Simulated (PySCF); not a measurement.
**Ionisation energy of Cm⁵⁶⁺ by level of theory**

Cm⁵⁶⁺ [Kr] 4d4 (5D) → Cm⁵⁷⁺ [Kr] 4d3 (4F), as a difference of total energies. Computed with PySCF 2.14 in an uncontracted even-tempered set (18 s from 8.3 bohr⁻², ratio 2.5; 14 p from 11 bohr⁻², ratio 2.5; 8 d from 11 bohr⁻², ratio 2.5; 4 f from 46 bohr⁻², ratio 2.7; 3 g from 69 bohr⁻², ratio 2.7), with scalar relativity by spin-free X2C-1e. Correlated levels: outer shells: [Ar] 3d10 frozen; virtual orbitals above 40 to 60 times the deepest correlated orbital energy dropped. The calculations carry no spin-orbit coupling.

```json
{"method": "UHF", "ionisation energy (eV)": "3478.9"}
{"method": "LDA", "ionisation energy (eV)": "3480.1"}
{"method": "PBE", "ionisation energy (eV)": "3479.9"}
{"method": "PBE0", "ionisation energy (eV)": "3480.1"}
{"method": "r2SCAN", "ionisation energy (eV)": "3479.9"}
{"method": "MP2 (outer shells)", "ionisation energy (eV)": "3478.9"}
{"method": "SCS-MP2 (outer shells)", "ionisation energy (eV)": "3478.7"}
```

Spin-orbit coupling is strong in these open shells (close to jj coupling). The scalar numbers leave it out and a first-order estimate fails, so it can dominate the gap to the real levels.

Breit and QED terms and the two-electron picture change are absent.

For comparison: 3515 ± 5 eV (theoretical estimate listed by NIST; NIST Atomic Spectra Database, ionization energies).
